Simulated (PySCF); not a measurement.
**Electron correlation in In⁺ (indium, charge +1)**

[Kr] 4d10 5s1 5d1, high-spin 3D determinant (an excited configuration). Computed with PySCF 2.14 in x2c-TZVPPall with one added diffuse shell each of s, p, d, f type (9s7p5d3f, 76 functions), with the spin-free X2C one-electron Hamiltonian (Gaussian nucleus). Frozen: [Ar] 3d10; 20 electrons correlated.

| level | correlation energy (mhartree) |
| --- | --- |
| CCSD | -298.43 |
| (T) | -5.78 |
| CCSD(T) | -304.21 |

Diagnostics: T1 = 0.011, D1 = 0.0489, largest double amplitude 0.049.

Task: Is a single reference adequate?

Result: Yes, within this model without spin-orbit coupling: T1 lies below 0.03 and no double amplitude reaches 0.07.

This basis was not built for core-valence correlation, so the inner-shell part is incomplete.
